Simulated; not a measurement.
Trial structure: CH4OSi, drawn as O=C[SiH3].

```xyz
7

C      1.0882    -0.0711     0.1275
O      1.6978     0.8875     0.5707
Si    -0.7377     0.0220    -0.0962
H      1.6208    -0.9783    -0.1350
H     -1.2298    -1.2523    -0.6404
H     -1.0618     1.1116    -1.0289
H     -1.3775     0.2806     1.2023
```
Charge 0, spin multiplicity 1.

The numbers are results of PBE/def2-TZVP, restricted, not measurements.

After 6 energy evaluations the energy has fallen by 0.128 eV and the intended bonds are there. The end point (Cs): first-order saddle, 68i cm⁻¹. The lowest imaginary mode moves mainly H7, H6, H5, H4. The symmetry of the start probably held the run here.
Displaced along the imaginary mode, the structure relaxes by a further 0.014 eV and now the bonds are those of the previous point (now against before: another conformation, H–Si–C–O torsions 0/122° against 59/180°). The end point (Cs): minimum.

Final geometry:
```xyz
7

C      1.1283    -0.0545     0.1961
O      1.8930     0.8612    -0.0401
Si    -0.7874     0.0415    -0.1024
H      1.5324    -1.0224     0.6126
H     -1.1647    -1.0531    -1.0513
H     -1.1517     1.3788    -0.6502
H     -1.4738    -0.2139     1.2031
```

Another start of this set ends 1.39 eV lower at this level (C[SiH]=O; Cs). Bonds are judged by distance (1.2 times the sum of covalent radii, 1.32 for bridging hydrogen, 1.5 where pieces are held stiffly; atoms across a flat four-ring of two O, N, S or halogen bridges, and doubly bridged s-block atoms, are not joined).
